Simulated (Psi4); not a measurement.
H2Al2F4O2, singlet (typed; the unrestricted solution is spin-contaminated), geometry from GFN2-xTB (such geometries of metal compounds can be far from the true shape), with bond 9-2 at 2.2 times its length.

Input for Psi4:
```
memory 2 GB

molecule mol {
0 1
  Al    1.321330    0.151551   -0.004336
  Al   -1.321330   -0.151551    0.004336
  O    -0.139225    1.213896    0.001075
  H    -0.248175    2.163820    0.001916
  F     2.102528    0.239878    1.431257
  F     2.092924    0.241323   -1.445024
  O     0.139225   -1.213896   -0.001075
  H     0.248175   -2.163820   -0.001916
  F    -3.018836   -0.349049    3.173850
  F    -2.102528   -0.239878   -1.431257
}

set basis sto-3g
set reference uhf
set stability_analysis follow
set scf_type pk

energy('scf')
print_variables()
```

Problem. Estimate the dipole moment that HF/STO-3G (Psi4) returns for this input.

Solution. 2.33 D

Problem. Predict the nuclear repulsion energy from HF/STO-3G.

Solution. 548.0811 Eh

Problem. What is the computed number of basis functions (HF/STO-3G)?

Solution. 50

Problem. What is the computed total energy (HF/STO-3G)?

Solution. -1019.2595 Eh

Problem. Estimate the <S^2> that HF/STO-3G returns for this input.

Solution. 1.001
